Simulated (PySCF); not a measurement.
Isomers of C7H6S, one GFN2-xTB conformer each. Single-point energies are computed at PBE0/pcSseg-1 (PySCF, gas phase, no added dispersion term), electronic only.

| SMILES | GFN2-xTB relative energy (kcal/mol) |
| --- | --- |
| CC#CC#CC(C)=S | 36.8 |
| CC#Cc1cccs1 | 0.0 |

Question: What does PBE0/pcSseg-1 give for the same structures?

Answer: 
```json
{"SMILES": "CC#Cc1cccs1", "PBE0/pcSseg-1 E (Eh)": "-667.96076", "PBE0/pcSseg-1 (kcal/mol)": "0.0", "GFN2-xTB (kcal/mol)": "0.0", "point group": "–"}
{"SMILES": "CC#CC#CC(C)=S", "PBE0/pcSseg-1 E (Eh)": "-667.89291", "PBE0/pcSseg-1 (kcal/mol)": "42.6", "GFN2-xTB (kcal/mol)": "36.8", "point group": "Cs"}
```

Both levels put the same isomer lowest. As drawn, the lower has an aromatic ring, which the higher lacks; the higher has a C=S bond, which the lower lacks.

Question: Which frontier levels, dipoles and rotational constants go with these structures?

Answer: 
```csv
SMILES,"HOMO (eV, PBE0/pcSseg-1)",LUMO (eV),dipole (D),"A, B, C (MHz)"
CC#Cc1cccs1,-6.28,-0.95,0.72,"5215, 929.0, 792.5"
CC#CC#CC(C)=S,-6.36,-2.87,4.17,"5581, 551.4, 505.0"
```

Timing: of two timed runs behind this (PBE0/pcSseg-1 NMR shielding; inputs of 14 atoms), the shorter took 20 s of wall time and the longer 22 s, on one thread (processor not recorded).
